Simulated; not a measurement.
Cu(CNMe)Cl (C₂H₃ClCuN), relaxed as a singlet with RKS r2SCAN-D4/def2-SVP, starting from the GFN2-xTB geometry. Force threshold 0.02 eV/Å.

Start:

```
atom   x (Å)   y (Å)   z (Å)
 Cu1   0.589   2.282  -1.190
  C2   0.191   0.737  -0.389
  N3  -0.069  -0.264   0.143
  C4  -0.377  -1.465   0.763
  H5  -1.348  -1.817   0.410
  H6  -0.414  -1.316   1.844
  H7   0.389  -2.205   0.523
 Cl8   1.039   4.047  -2.104
```

**Question.** Estimate the energy that the relaxation releases and the steps that it takes.

**Answer.** 4.5 kJ/mol, in 5 steps; 15 s on 4 threads of Arm Neoverse V1 on a shared host. No frequencies were taken in this run, so the end may be a saddle point.

**Question.** Does the start keep its bonding and symmetry?

**Answer.** By distances, no bond broke or formed. The bond that changes most is Cu1–Cl8, from 2.04 to 2.09 Å (atoms count from 1). Point group C3v at the start, C3v at the end, both within 0.05 Å.

**Question.** Predict the relaxed structure.

**Answer.** 
```tsv
atom	x (Å)	y (Å)	z (Å)
Cu1	0.591	2.298	-1.196
C2	0.194	0.754	-0.392
N3	-0.067	-0.262	0.137
C4	-0.380	-1.479	0.770
H5	-1.359	-1.844	0.422
H6	-0.420	-1.338	1.861
H7	0.386	-2.234	0.536
Cl8	1.056	4.106	-2.136
```
Bond lengths: 2 × C–N 1.17 to 1.41 Å; 1 × C–Cu 1.79 Å; 1 × Cl–Cu 2.09 Å; 3 × C–H 1.10 Å.
